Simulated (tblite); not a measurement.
Record of a relaxation.

Compound: C₅H₁₃F₂NSi₂.
Bonds: N1–Si2, Si2–Si3, Si3–C4, C4–F5, C4–F6, C4–C7, C7–C8, C8–C9, C9–C10, C7–C10. Hydrogens: H11, H12 on N1; H13, H14 on Si2; H15, H16 on Si3; H17 on C7; H18, H19 on C8; H20, H21 on C9; H22, H23 on C10.

Computed with GFN2-xTB (tblite), gas phase: L-BFGS steps from a force-field or distance-geometry start until the largest atomic force falls under 0.01 eV/Å. 8 of its 190 geometries are shown.

Step 0: E = -901.5525 eV, largest atomic force 2.878 eV/Å
```
atom  x, y, z in Å  |  force x, y, z in eV/Å
N1      3.555   -1.132   -0.548    1.482   0.190   1.054
Si2     3.232    0.553   -0.086    2.715  -0.924   0.238
Si3     1.141    1.173   -0.150   -0.542   1.572  -1.070
C4     -0.038    0.171    0.874   -1.100   0.032  -0.009
F5      0.224   -1.205    0.806    0.231   0.991   1.055
F6     -0.044    0.615    2.186    0.231  -0.802  -0.222
C7     -1.415    0.397    0.270    0.681  -1.014   0.754
C8     -2.540   -0.350    0.984   -2.055   1.386  -0.040
C9     -3.125   -0.547   -0.423   -0.346  -1.188  -0.358
C10    -1.686   -0.567   -0.889    0.627   1.371  -0.713
H11     3.879   -1.690    0.291   -0.715   0.633  -1.306
H12     4.376   -1.132   -1.181   -0.798  -0.267   0.388
H13     3.873    0.851    1.244   -0.172  -0.076  -0.436
H14     3.981    1.397   -1.056   -0.132  -0.157   0.200
H15     0.628    1.194   -1.545   -0.063   0.016   0.305
H16     1.015    2.564    0.359   -0.163  -0.293  -0.076
H17    -1.639    1.450    0.009    0.234  -0.615   0.482
H18    -3.241    0.258    1.558    0.389  -0.117   0.698
H19    -2.263   -1.277    1.494    0.039   0.412  -0.229
H20    -3.649   -1.501   -0.581   -0.369   0.591  -0.151
H21    -3.636    0.373   -0.832    0.223  -1.266   0.630
H22    -1.490   -0.070   -1.843    0.194  -0.837  -0.272
H23    -1.143   -1.497   -0.654   -0.591   0.360  -0.922
```

Step 27: E = -902.7579 eV, largest atomic force 0.231 eV/Å
```
atom  x, y, z in Å  |  force x, y, z in eV/Å
N1      3.779   -0.998   -0.436   -0.044  -0.117  -0.002
Si2     3.509    0.637   -0.010   -0.131  -0.013  -0.013
Si3     1.271    1.239   -0.180    0.169  -0.129   0.091
C4     -0.038    0.209    0.846    0.012  -0.002  -0.064
F5      0.324   -1.115    0.960    0.039  -0.012   0.011
F6     -0.027    0.666    2.150    0.016  -0.040  -0.083
C7     -1.440    0.321    0.283   -0.077   0.072   0.037
C8     -2.646   -0.329    0.990   -0.048  -0.066  -0.098
C9     -3.196   -0.680   -0.403    0.042  -0.017  -0.097
C10    -1.782   -0.487   -0.978    0.008   0.033   0.060
H11     3.516   -1.776    0.143   -0.039   0.039  -0.026
H12     4.352   -1.280   -1.209    0.057  -0.027   0.005
H13     4.079    0.931    1.307    0.020   0.026   0.120
H14     4.279    1.382   -1.009   -0.010   0.046  -0.037
H15     0.731    1.192   -1.545   -0.053   0.005  -0.026
H16     0.994    2.578    0.341   -0.054   0.125  -0.010
H17    -1.636    1.381    0.121    0.028   0.099   0.015
H18    -3.261    0.324    1.609    0.089  -0.032  -0.010
H19    -2.367   -1.214    1.562    0.025   0.072  -0.057
H20    -3.661   -1.654   -0.535    0.071  -0.046   0.056
H21    -3.878    0.085   -0.774    0.010  -0.020   0.053
H22    -1.685    0.035   -1.930   -0.068  -0.060   0.060
H23    -1.221   -1.422   -1.020   -0.059   0.062   0.015
```

Step 54: E = -902.8841 eV, largest atomic force 0.105 eV/Å
```
atom  x, y, z in Å  |  force x, y, z in eV/Å
N1      3.620   -1.018   -0.513   -0.035   0.025  -0.013
Si2     3.501    0.609    0.041   -0.048  -0.071  -0.008
Si3     1.309    1.280   -0.259    0.007   0.066  -0.072
C4     -0.020    0.253    0.725    0.030   0.016   0.004
F5      0.324   -1.084    0.743    0.007   0.008   0.019
F6      0.047    0.623    2.053    0.036  -0.023   0.009
C7     -1.448    0.418    0.245   -0.012   0.003   0.017
C8     -2.554   -0.326    1.019   -0.047  -0.041  -0.004
C9     -3.122   -0.827   -0.314   -0.025  -0.001  -0.070
C10    -1.848   -0.349   -1.026    0.010  -0.003  -0.003
H11     2.988   -1.706   -0.133    0.032  -0.020  -0.038
H12     4.535   -1.419   -0.646   -0.060  -0.046   0.013
H13     4.014    0.781    1.411   -0.014   0.102   0.019
H14     4.364    1.359   -0.879    0.017   0.002   0.063
H15     0.800    1.193   -1.637    0.004   0.010   0.009
H16     1.008    2.648    0.198    0.012  -0.068  -0.019
H17    -1.642    1.489    0.175   -0.009   0.023  -0.009
H18    -3.218    0.294    1.615    0.023   0.039   0.049
H19    -2.161   -1.125    1.643    0.048  -0.023   0.008
H20    -3.343   -1.889   -0.380    0.029  -0.037   0.018
H21    -4.000   -0.266   -0.626   -0.050   0.005  -0.003
H22    -2.000    0.247   -1.922    0.031   0.052  -0.009
H23    -1.159   -1.159   -1.252    0.011  -0.020   0.020
```

Step 81: E = -902.9185 eV, largest atomic force 0.062 eV/Å
```
atom  x, y, z in Å  |  force x, y, z in eV/Å
N1      3.487   -1.040   -0.464   -0.020   0.039   0.011
Si2     3.439    0.588    0.098   -0.039  -0.021   0.043
Si3     1.311    1.336   -0.414    0.020   0.002  -0.022
C4      0.031    0.302    0.626   -0.003  -0.003   0.014
F5      0.377   -1.036    0.596    0.019  -0.014  -0.010
F6      0.197    0.641    1.954    0.005   0.018   0.009
C7     -1.427    0.461    0.252   -0.019   0.001   0.047
C8     -2.450   -0.373    1.050    0.010  -0.012   0.007
C9     -3.034   -0.897   -0.270    0.003   0.002   0.028
C10    -1.870   -0.249   -1.037   -0.011   0.019   0.034
H11     2.705   -1.646   -0.270   -0.021  -0.028   0.025
H12     4.345   -1.562   -0.391    0.035  -0.026  -0.015
H13     3.761    0.777    1.528   -0.015  -0.005  -0.039
H14     4.491    1.258   -0.670    0.002   0.041  -0.015
H15     0.802    1.189   -1.785    0.025  -0.005  -0.006
H16     0.972    2.706   -0.009    0.021   0.002  -0.003
H17    -1.649    1.530    0.257   -0.009  -0.011   0.010
H18    -3.127    0.199    1.681    0.024  -0.020  -0.007
H19    -1.977   -1.150    1.649   -0.006   0.036  -0.015
H20    -3.102   -1.978   -0.351   -0.004  -0.045  -0.015
H21    -4.003   -0.465   -0.506    0.005   0.019  -0.031
H22    -2.150    0.408   -1.856    0.012  -0.004  -0.039
H23    -1.133   -0.971   -1.387   -0.033   0.015  -0.011
```

Step 108: E = -902.9238 eV, largest atomic force 0.030 eV/Å
```
atom  x, y, z in Å  |  force x, y, z in eV/Å
N1      3.464   -1.053   -0.440   -0.007  -0.002   0.010
Si2     3.418    0.578    0.108   -0.011   0.007  -0.003
Si3     1.307    1.335   -0.449    0.000  -0.001   0.020
C4      0.034    0.323    0.624   -0.007   0.000   0.000
F5      0.389   -1.014    0.613    0.007   0.005  -0.004
F6      0.222    0.690    1.941   -0.010   0.007   0.007
C7     -1.431    0.462    0.270   -0.001   0.006   0.004
C8     -2.436   -0.409    1.052   -0.001   0.003   0.002
C9     -3.034   -0.889   -0.278   -0.016  -0.010   0.023
C10    -1.870   -0.227   -1.032   -0.006   0.016   0.003
H11     2.714   -1.675   -0.179    0.015   0.005  -0.005
H12     4.338   -1.554   -0.433    0.005  -0.018   0.005
H13     3.727    0.780    1.537   -0.005  -0.002  -0.005
H14     4.473    1.250   -0.657    0.009   0.011  -0.012
H15     0.816    1.163   -1.822   -0.001  -0.009   0.001
H16     0.984    2.719   -0.075   -0.002  -0.012  -0.006
H17    -1.677    1.524    0.301    0.009   0.002   0.002
H18    -3.109    0.131    1.715    0.010   0.006  -0.007
H19    -1.947   -1.199    1.617    0.005  -0.013  -0.018
H20    -3.118   -1.967   -0.394   -0.003   0.003  -0.008
H21    -3.996   -0.432   -0.499   -0.001  -0.007  -0.001
H22    -2.142    0.437   -1.849   -0.004   0.011  -0.006
H23    -1.134   -0.945   -1.388    0.015  -0.009  -0.002
```

Step 135: E = -902.9258 eV, largest atomic force 0.018 eV/Å
```
atom  x, y, z in Å  |  force x, y, z in eV/Å
N1      3.483   -1.065   -0.411   -0.006   0.003  -0.003
Si2     3.419    0.578    0.099   -0.001   0.012   0.001
Si3     1.303    1.314   -0.468    0.002   0.003   0.009
C4      0.031    0.333    0.632   -0.001  -0.004  -0.001
F5      0.392   -1.003    0.646   -0.005  -0.003  -0.005
F6      0.221    0.728    1.942    0.004  -0.006   0.000
C7     -1.437    0.462    0.287    0.002   0.005   0.009
C8     -2.425   -0.443    1.049   -0.005   0.003  -0.003
C9     -3.040   -0.875   -0.290   -0.004  -0.003   0.008
C10    -1.882   -0.190   -1.032    0.012   0.012   0.003
H11     2.728   -1.683   -0.159    0.004   0.001   0.005
H12     4.357   -1.564   -0.373    0.002  -0.006   0.002
H13     3.729    0.810    1.523   -0.004   0.002  -0.003
H14     4.464    1.249   -0.682    0.004  -0.001  -0.004
H15     0.812    1.093   -1.834    0.000  -0.002  -0.008
H16     0.981    2.709   -0.142   -0.004  -0.005  -0.002
H17    -1.692    1.521    0.351   -0.004   0.000   0.005
H18    -3.090    0.066    1.744    0.006  -0.003  -0.002
H19    -1.922   -1.255    1.570   -0.007   0.005  -0.005
H20    -3.130   -1.948   -0.445   -0.002   0.000   0.001
H21    -4.003   -0.408   -0.485   -0.001  -0.001   0.001
H22    -2.160    0.495   -1.829    0.002   0.007  -0.003
H23    -1.146   -0.896   -1.410    0.006  -0.016  -0.006
```

Step 162: E = -902.9271 eV, largest atomic force 0.019 eV/Å
```
atom  x, y, z in Å  |  force x, y, z in eV/Å
N1      3.495   -1.056   -0.367    0.000  -0.007   0.006
Si2     3.423    0.603    0.087    0.008  -0.007  -0.002
Si3     1.292    1.286   -0.486    0.003  -0.002   0.013
C4      0.041    0.302    0.635    0.003  -0.005  -0.006
F5      0.391   -1.036    0.627    0.000  -0.003  -0.004
F6      0.255    0.679    1.946    0.003   0.002  -0.007
C7     -1.429    0.449    0.308    0.001   0.003   0.000
C8     -2.425   -0.467    1.046   -0.005  -0.001   0.001
C9     -3.056   -0.841   -0.303   -0.008  -0.005   0.008
C10    -1.883   -0.162   -1.027   -0.002   0.004   0.000
H11     2.743   -1.671   -0.096    0.012   0.015   0.003
H12     4.371   -1.550   -0.320   -0.001   0.002   0.003
H13     3.742    0.890    1.499   -0.002  -0.003  -0.004
H14     4.454    1.254   -0.728   -0.002  -0.001   0.001
H15     0.809    1.015   -1.846    0.000   0.005  -0.010
H16     0.935    2.680   -0.200    0.002   0.002   0.003
H17    -1.676    1.507    0.405   -0.006   0.005  -0.007
H18    -3.075    0.027    1.765    0.002  -0.001   0.006
H19    -1.931   -1.305    1.532    0.001  -0.002   0.001
H20    -3.175   -1.905   -0.490    0.000  -0.002  -0.006
H21    -4.006   -0.341   -0.477    0.000   0.002  -0.001
H22    -2.141    0.546   -1.811   -0.010   0.008  -0.001
H23    -1.160   -0.876   -1.417    0.001  -0.011   0.002
```

Step 189: E = -902.9304 eV, largest atomic force 0.009 eV/Å
```
atom  x, y, z in Å  |  force x, y, z in eV/Å
N1      3.564   -1.038   -0.172   -0.001  -0.003   0.002
Si2     3.444    0.660    0.072    0.001  -0.003  -0.002
Si3     1.296    1.227   -0.564   -0.001  -0.001  -0.003
C4      0.068    0.199    0.543   -0.001   0.007  -0.005
F5      0.377   -1.143    0.428    0.001   0.003   0.000
F6      0.361    0.480    1.865    0.002  -0.005   0.000
C7     -1.412    0.409    0.311   -0.004   0.000   0.000
C8     -2.393   -0.530    1.040   -0.004  -0.001   0.000
C9     -3.130   -0.759   -0.288    0.004   0.002  -0.007
C10    -1.967   -0.085   -1.033    0.002  -0.004  -0.003
H11     2.815   -1.636    0.143    0.000  -0.002  -0.001
H12     4.448   -1.505   -0.046    0.003   0.002   0.000
H13     3.754    1.127    1.438   -0.002  -0.001   0.000
H14     4.455    1.237   -0.819    0.005   0.003  -0.001
H15     0.847    0.934   -1.931    0.001  -0.002   0.007
H16     0.878    2.606   -0.287    0.000   0.007  -0.001
H17    -1.622    1.463    0.498    0.000   0.004   0.003
H18    -2.969   -0.083    1.846    0.001   0.000   0.004
H19    -1.901   -1.427    1.409   -0.007   0.000   0.005
H20    -3.327   -1.796   -0.550    0.001   0.002  -0.004
H21    -4.057   -0.194   -0.358   -0.001  -0.003   0.006
H22    -2.232    0.686   -1.753   -0.001   0.003   0.002
H23    -1.303   -0.804   -1.508    0.000  -0.007  -0.001
```

**Question.** Summarise the path.

**Answer.** The energy falls by 1.3779 eV from step 0 to step 189; nine tenths of that is first reached at step 34. It falls at every step. The largest force goes from 2.878 to 0.009 eV/Å. Among the bonds Si2–Si3 changes most, from 2.182 to 2.310 Å; the atoms move by 0.630 Å rms after alignment.

**Question.** Follow the three bonds and two angles with the largest change from start to end.

**Answer.** 
```
step  E above end (eV)  largest force (eV/Å)  Si2–Si3 (Å)  Si3–C4 (Å)  N1–Si2 (Å)  Si2–N1–H12 (°)  Si3–C4–C7 (°)
   0            1.3779                 2.878        2.182       1.856       1.776           107.6          106.0
   8            0.3237                 0.339        2.288       1.935       1.732           117.5          108.1
  16            0.2195                 0.154        2.309       1.946       1.718           123.2          111.2
  25            0.1808                 0.125        2.315       1.954       1.713           123.3          112.5
  33            0.1434                 0.176        2.301       1.947       1.715           123.3          114.7
  41            0.0955                 0.240        2.308       1.946       1.725           119.8          114.8
  49            0.0643                 0.134        2.308       1.946       1.724           118.0          114.9
  58            0.0374                 0.162        2.307       1.953       1.719           119.2          115.5
  66            0.0245                 0.057        2.305       1.947       1.721           119.3          115.7
  74            0.0184                 0.072        2.310       1.948       1.719           119.4          115.8
  82            0.0112                 0.066        2.313       1.946       1.722           119.4          116.6
  90            0.0088                 0.027        2.311       1.945       1.722           120.1          116.8
  99            0.0076                 0.019        2.310       1.947       1.721           119.9          117.0
 107            0.0068                 0.027        2.311       1.948       1.722           119.5          117.1
 115            0.0058                 0.018        2.311       1.946       1.722           119.6          117.2
 123            0.0053                 0.015        2.311       1.947       1.722           119.6          117.3
 131            0.0048                 0.014        2.310       1.947       1.722           119.7          117.5
 140            0.0044                 0.019        2.311       1.948       1.722           119.6          117.4
 148            0.0039                 0.014        2.311       1.948       1.722           119.7          117.3
 156            0.0035                 0.015        2.310       1.948       1.721           119.8          116.8
 164            0.0032                 0.016        2.309       1.948       1.722           119.8          116.8
 173            0.0016                 0.032        2.309       1.948       1.722           119.9          116.7
 181            0.0005                 0.023        2.311       1.948       1.721           120.1          117.1
 189            0.0000                 0.009        2.310       1.947       1.720           120.0          117.2
```

The cost below is that of the whole relaxation. Time: 1.9 s of wall time. Hardware: Arm Neoverse V2, one thread, on a shared host.
